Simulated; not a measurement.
Values are calculated unless marked as measured or tabulated.
Species: Cm II. Configuration: [Rn] 5f7 7s2. Level of theory: scalar-relativistic Kohn-Sham, LB94 model potential, spin-unpolarised, spherical densities, finite nucleus; Fermi nuclear charge, rms radius 5.8153 fm (a radial shooting solver on a logarithmic mesh with Libxc functionals).

Unscreened Slater integrals over Kohn-Sham orbitals (eV).

integral     value
F0(7s,7s)   7.3916
F0(7s,5f)   9.3168
G3(7s,5f)  0.59466
F0(7s,6p)   8.9772
G1(7s,6p)  0.98772
F0(7s,6s)   9.2169
G0(7s,6s)  0.40606
F0(5f,5f)   20.756
F2(5f,5f)   10.262
F4(5f,5f)   6.6787
F6(5f,5f)   4.8950
F0(5f,6p)   16.635
F2(5f,6p)   7.3919
G2(5f,6p)   4.9119
G4(5f,6p)   3.6169
F0(5f,6s)   19.204
G3(5f,6s)   6.0816
F0(6p,6p)   14.782
F2(6p,6p)   8.0773
F0(6p,6s)   16.194
G1(6p,6s)   9.9575
F0(6s,6s)   18.330

Derived for the open shells (J is the average intra-shell exchange parameter used in DFT+U). 5f: F4/F2 = 0.651, F6/F2 = 0.477, J = (286 F2 + 195 F4 + 250 F6)/6435 = 0.8486 eV.

The run behind this took 3.3 s of wall time on one thread (processor not recorded).
